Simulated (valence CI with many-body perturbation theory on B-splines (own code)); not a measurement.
Forbidden lines of Mc102+

Calculated by configuration interaction combined with many-body perturbation theory (CI+MBPT): three valence electrons over a frozen Dirac-Fock core [Ne], radial functions for each j: 11 s, 11 p, 10 d, 8 f, 5 g, 2 h, with the one-electron correlation potential Σ1, the two-electron term Σ2, the three-electron term Σ3, Breit, model QED; selected CI, second order for the rest, scaled by the run's own slope (own B-spline code, finite nucleus).

The last digits are not significant, and no measured levels were compared; by estimate large intervals hold to a few tenths of a per cent, small ones and those within an open d or f shell to about a per cent. The start configuration was taken from a lighter ion of the sequence.

Lines 1 to 50 of 52 in falling wavelength, among levels below 13136 eV, chosen from the decays that carry over 1 % of a level's rate. Wavelengths and rates use the calculated energies. Electric multipoles are in the length gauge with retardation, E1 and E2 with the static RPA response of the core. M1 uses the relativistic operator with retardation. S is in atomic units (e²a₀⁴ for E2 and M2, e²a₀⁶ for E3), for M1 in squared Bohr magnetons. Weak lines are less certain than strong ones. Lines between different terms over intervals too small for the method are left out, as are lines whose strength nearly cancels.

Levels are named by their leading jj configuration (3d3/2^4 stands for four electrons in 3d with j = 3/2), which in mixed levels can hold well under half, so a name can repeat and another be missing. Letters in brackets count levels of one name in rising energy.

```tsv
λ vac (nm)	Upper	Lower	Type	A (s⁻¹)	S (a.u.)
0.3592	(3s 3p3/2 3d5/2) J=9/2	(3s 3p1/2 3d5/2) J=5/2 [b]	E2	2.62e+09	1.40e-05
0.3571	(3s 3p3/2 3d5/2) J=9/2	(3s 3p1/2 3d5/2) J=7/2	M1	1.65e+11	2.78e+00
0.3571	(3s 3p3/2 3d5/2) J=9/2	(3s 3p1/2 3d5/2) J=7/2	E2	1.48e+10	7.68e-05
0.3570	(3s 3p1/2 3p3/2) J=3/2 [a]	(3s 3p1/2^2) J=1/2	M1	1.72e+11	1.16e+00
0.3542	(3s 3p3/2 3d5/2) J=9/2	(3s 3p1/2 3d5/2) J=5/2 [a]	E2	2.84e+10	1.41e-04
0.3539	(3s 3p3/2 3d5/2) J=7/2 [a]	(3s 3p1/2 3d5/2) J=5/2 [b]	M1	1.05e+11	1.38e+00
0.3536	(3s 3p1/2 3p3/2) J=5/2	(3s 3p1/2^2) J=1/2	E2	3.77e+10	1.12e-04
0.3508	(3s^2 3p3/2) J=3/2	(3s^2 3p1/2) J=1/2	M1	1.64e+11	1.05e+00
0.3508	(3s^2 3p3/2) J=3/2	(3s^2 3p1/2) J=1/2	E2	4.55e+10	8.63e-05
0.3493	(3s 3p3/2 3d5/2) J=1/2	(3s 3p1/2 3d5/2) J=3/2	M1	1.66e+11	5.26e-01
0.3232	(3s 3p1/2 3p3/2) J=5/2	(3s^2 3p1/2) J=1/2	M2	1.75e+09	3.31e-06
0.2976	(3s 3p1/2 3d3/2) J=3/2 [a]	(3s^2 3p1/2) J=1/2	E2	1.93e+10	1.61e-05
0.2949	(3s 3p1/2 3d3/2) J=5/2	(3s^2 3p1/2) J=1/2	E2	7.44e+10	8.89e-05
0.2948	(3p1/2 3d3/2 3d5/2) J=9/2	(3s 3p1/2 3d5/2) J=5/2 [b]	E2	5.62e+10	1.12e-04
0.2926	(3p1/2^2 3d3/2) J=3/2	(3s 3p1/2^2) J=1/2	E2	1.11e+11	8.52e-05
0.2919	(3p1/2 3d3/2 3d5/2) J=3/2 [a]	(3s 3p1/2 3d5/2) J=5/2 [a]	E2	7.13e+10	5.40e-05
0.2914	(3p1/2 3d3/2 3d5/2) J=1/2	(3s 3p1/2 3d5/2) J=5/2 [a]	E2	8.29e+10	3.11e-05
0.2563	(3p1/2 3d5/2^2) J=7/2	(3s 3p1/2 3d5/2) J=3/2	E2	1.34e+11	1.06e-04
0.2561	(3s 3p3/2 3d5/2) J=7/2 [a]	(3s^2 3p3/2) J=3/2	E2	1.38e+11	1.08e-04
0.2557	(3s 3d5/2^2) J=5/2	(3s^2 3d5/2) J=5/2	E2	1.39e+11	8.16e-05
0.2556	(3p1/2 3d3/2 3d5/2) J=7/2 [a]	(3s 3p1/2 3d3/2) J=5/2	E2	1.46e+11	1.14e-04
0.2556	(3p1/2 3d5/2^2) J=9/2	(3s 3p1/2 3d5/2) J=5/2 [b]	E2	1.70e+11	1.65e-04
0.2555	(3s 3p3/2 3d5/2) J=3/2 [a]	(3s^2 3p3/2) J=3/2	E2	2.87e+11	1.12e-04
0.2552	(3p1/2 3d5/2^2) J=3/2	(3s 3p1/2 3d5/2) J=3/2	E2	2.50e+11	9.67e-05
0.2549	(3s 3d5/2^2) J=7/2	(3s^2 3d5/2) J=5/2	E2	4.62e+11	3.55e-04
0.2547	(3p1/2 3d5/2^2) J=5/2	(3s 3p1/2 3d5/2) J=5/2 [b]	E2	3.00e+11	1.72e-04
0.2545	(3p1/2 3d5/2^2) J=9/2	(3s 3p1/2 3d5/2) J=7/2	E2	2.78e+11	2.65e-04
0.2545	(3s 3p1/2 3d5/2) J=5/2 [b]	(3s^2 3p1/2) J=1/2	E2	2.59e+11	1.48e-04
0.2544	(3p1/2 3d3/2 3d5/2) J=9/2	(3s 3p1/2 3d3/2) J=5/2	E2	2.14e+11	2.04e-04
0.2543	(3s 3d5/2^2) J=3/2	(3s^2 3d5/2) J=5/2	E2	3.83e+11	1.46e-04
0.2543	(3s 3p1/2 3d5/2) J=3/2	(3s^2 3p1/2) J=1/2	E2	2.81e+11	1.07e-04
0.2537	(3p1/2^2 3d5/2) J=5/2	(3s 3p1/2^2) J=1/2	E2	2.24e+11	1.26e-04
0.2536	(3p1/2 3d3/2 3d5/2) J=7/2 [a]	(3s 3p1/2 3d3/2) J=3/2 [a]	E2	6.66e+10	4.99e-05
0.2536	(3p1/2 3d5/2^2) J=5/2	(3s 3p1/2 3d5/2) J=7/2	E2	7.96e+10	4.48e-05
0.2536	(3p1/2 3d5/2^2) J=7/2	(3s 3p1/2 3d5/2) J=5/2 [a]	E2	2.79e+11	2.09e-04
0.2535	(3s 3p3/2 3d5/2) J=1/2	(3s^2 3p3/2) J=3/2	E2	2.78e+11	5.20e-05
0.2533	(3p1/2 3d3/2 3d5/2) J=5/2 [a]	(3s 3p1/2 3d3/2) J=3/2 [a]	E2	1.25e+11	7.00e-05
0.2527	(3p1/2 3d3/2 3d5/2) J=3/2 [a]	(3s 3p1/2 3d3/2) J=3/2 [a]	E2	1.68e+11	6.20e-05
0.2527	(3s 3d5/2^2) J=1/2	(3s^2 3d5/2) J=5/2	E2	2.53e+11	4.66e-05
0.2526	(3p1/2 3d5/2^2) J=1/2	(3s 3p1/2 3d5/2) J=3/2	E2	1.96e+11	3.60e-05
0.2524	(3p1/2 3d5/2^2) J=3/2	(3s 3p1/2 3d5/2) J=5/2 [a]	E2	1.38e+11	5.05e-05
0.2524	(3p1/2 3d5/2^2) J=1/2	(3s 3p1/2 3d5/2) J=5/2 [b]	E2	2.65e+11	4.85e-05
0.2524	(3p1/2 3d3/2 3d5/2) J=1/2	(3s 3p1/2 3d3/2) J=3/2 [a]	E2	1.89e+11	3.45e-05
0.1923	(3s^2 4p1/2) J=1/2	(3s^2 3p3/2) J=3/2	E2	2.89e+12	1.36e-04
0.1576	(3s^2 4p3/2) J=3/2	(3s^2 3p3/2) J=3/2	E2	1.91e+12	6.65e-05
0.1087	(3s^2 4p3/2) J=3/2	(3s^2 3p1/2) J=1/2	E2	1.72e+12	9.32e-06
0.1049	(3s 3p1/2 4d3/2) J=3/2 [a]	(3s^2 3p1/2) J=1/2	E2	4.21e+12	1.91e-05
0.1047	(3s 3p1/2 4d3/2) J=5/2	(3s^2 3p1/2) J=1/2	E2	1.36e+13	9.14e-05
0.1046	(3p1/2^2 4d3/2) J=3/2	(3s 3p1/2^2) J=1/2	E2	3.17e+13	1.42e-04
0.1044	(3s 3p1/2 4f5/2) J=5/2 [b]	(3s 3p1/2^2) J=1/2	E2	2.08e+13	1.39e-04
```

Run time: the run behind this took 44 s (wall time) on one thread of AMD EPYC 9R45 (Zen 5). The host was shared, so the time is rough.
